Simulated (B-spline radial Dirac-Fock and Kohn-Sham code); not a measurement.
X-ray scattering factor of Cd¹⁹⁺

System: Cd¹⁹⁺ in the configuration [Ar] 3d10 4s1.

Calculated with a B-spline atomic structure program, using Dirac-Fock densities. f₀ is the Fourier transform of the spherical electron density, S the Waller-Hartree incoherent function, and s = sin θ/λ.

```
s (Å⁻¹)      f₀       S
      0  29.000   0.000
   0.03  28.979   0.022
   0.04  28.963   0.040
   0.05  28.942   0.062
   0.07  28.886   0.121
   0.08  28.851   0.158
   0.11  28.719   0.295
   0.14  28.548   0.471
   0.18  28.260   0.759
   0.23  27.811   1.194
    0.3  27.032   1.907
   0.38  25.962   2.817
   0.49  24.264   4.153
   0.63  21.893   5.911
   0.81  18.794   8.191
   1.05  15.001  11.061
   1.35  11.228  14.096
   1.73   8.121  17.100
   2.22   6.114  19.925
   2.86   4.883  22.431
   3.67   3.730  24.497
   4.72   2.524  26.079
   6.07   1.659  27.114
```

f₀ starts at the number of electrons, 29, and has fallen to half at s ≈ 1.09 Å⁻¹. The sum of ⟨r²⟩ over the electrons is 3.175 bohr².
